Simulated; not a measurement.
## Energy profile

The step: CH₅FSi ([CH3][SiH2][F]) + HBr → CH₅BrSi ([CH3][SiH2][Br]) + HF; bonds formed: Si1–Br7, F2–H6; bonds broken: Si1–F2, H6–Br7 (atoms numbered as in the saddle structure below).

```
10
angstrom
Si -0.6604 0.1238 -0.3422
F -0.2920 -1.7962 -0.6364
H -1.0616 1.2113 -1.2621
H -1.9574 -0.4377 0.1206
C 0.3774 0.5935 1.1165
H 0.5002 -1.5959 -1.2584
Br 1.3596 -0.1458 -2.0086
H 1.1763 1.2789 0.8367
H 0.8230 -0.2958 1.5670
H -0.2651 1.0640 1.8669
```

Electronic energies by CCSD(T) at an estimated basis limit (MP2 extrapolated from triple and quadruple zeta, plus CCSD(T) − MP2 in triple zeta), on PBE0-D4/def2-TZVP structures; CH6BrFSi, singlet; no counterpoise correction. Computed with an electronic-structure code (basis: def2-TZVPP and def2-QZVPP); correlated methods freeze the cores. Filled d shells of the heavier atoms are correlated. The def2 sets are not built for correlating such inner shells, so the correlated values are less sure here. Extrapolation: Hartree–Fock as exp(−7.88 √X), correlation as X^−2.97.

(1) Give the profile in eV, counted from the separated reactants. (An estimate is asked for; the value comes from the calculation.)

T1 diagnostic: at most 0.011.

Answers

(1) Computed:
| point | eV |
| --- | --- |
| separated: CH5FSi (linked as [CH3][SiH2][F]; Si1, F2, H3, H4, C5, H8, H9, H10; singlet) + HBr (H6, Br7; singlet) | 0.000 |
| start structure | -0.144 |
| saddle | 1.487 |
| end structure | 0.162 |
| separated: CH5BrSi (linked as [CH3][SiH2][Br]; Si1, H3, H4, C5, Br7, H8, H9, H10; singlet) + HF (F2, H6; singlet) | 0.356 |

For scale, one of the runs: CCSD(T)/def2-TZVPP, 236 basis functions, launched by `dft run in.yaml --threads 8 --pin off --events-out ev --progress --plain --max-ram 19148MiB`. The run took 94 s on 8 CPU threads of an Arm Neoverse V1 (shared host), with 4.5 GiB of host memory at its peak.
